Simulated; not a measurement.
`[InH2][BH]C1=CC1` and `BC1=CC1` differ in one atom or group.

PBE0-D4/def2-TZVP geometries, multiplicity 1. Each molecule was computed in one conformer, which needn't be the lowest.

Elements past krypton have def2 core potentials.

```
                                          property  `[InH2][BH]C1=CC1`
    zero-point energy (PBE0-D4/def2-TZVP) / kJ/mol               187.2
                 HOMO energy (PBE/def2-TZVPP) / eV               -5.71
               HOMO–LUMO gap (PBE/def2-TZVPP) / eV                3.35
size of the dipole moment (ωB97M-V/def2-TZVPP) / D                2.55
               LUMO energy (B3LYP/def2-TZVPP) / eV               -1.88
             LUMO energy (ωB97M-V/def2-TZVPP) / eV               -0.13
```

Problem. What does the change do to each property? (Best estimate.)

Solution. The program gave:
```json
{"property": "zero-point energy (PBE0-D4/def2-TZVP) / kJ/mol", "`BC1=CC1`": "179.5", "shift": "-7.7"}
{"property": "HOMO energy (PBE/def2-TZVPP) / eV", "`BC1=CC1`": "-6.65", "shift": "-0.94"}
{"property": "HOMO–LUMO gap (PBE/def2-TZVPP) / eV", "`BC1=CC1`": "5.57", "shift": "2.22"}
{"property": "size of the dipole moment (ωB97M-V/def2-TZVPP) / D", "`BC1=CC1`": "2.24", "shift": "-0.31"}
{"property": "LUMO energy (B3LYP/def2-TZVPP) / eV", "`BC1=CC1`": "-0.30", "shift": "1.58"}
{"property": "LUMO energy (ωB97M-V/def2-TZVPP) / eV", "`BC1=CC1`": "2.06", "shift": "2.19"}
```

With PBE0 the HOMO falls by 1.13 eV and the LUMO rises by 1.56 eV, so the gap widens by about 2.69 eV. PBE moves the HOMO by -0.94 eV and ωB97M-V by -1.34 eV. The zero-point energy changes by -7.7 kJ/mol with -6 modes. Dipoles are sizes alone; their direction can turn.

Positive LUMOs are unbound, so they and the gaps depend on the basis.

B3LYP here is the variant with VWN-RPA as its local correlation; programs differ in this.

Wall times of runs on species here (9 to 11 atoms): PBE0-D4/def2-TZVPP single point (2 runs), 1.6 to 3.2 s each; B97M-V/def2-TZVPP single point (2 runs), 3.8 to 12 s each; wB97M-V/def2-TZVPP single point (2 runs), 4.9 to 13 s each; PBE0-D4/def2-TZVP relaxation (2 runs), 12 s to 2.3 min each; PBE0-D4/def2-TZVP vibrational analysis (2 runs), 60 s to 3 min each. They ran on 2 to 4 threads of Arm Neoverse V2 or Intel Xeon Platinum 8581C. The hosts were shared, so the times are rough. The program was a development build.
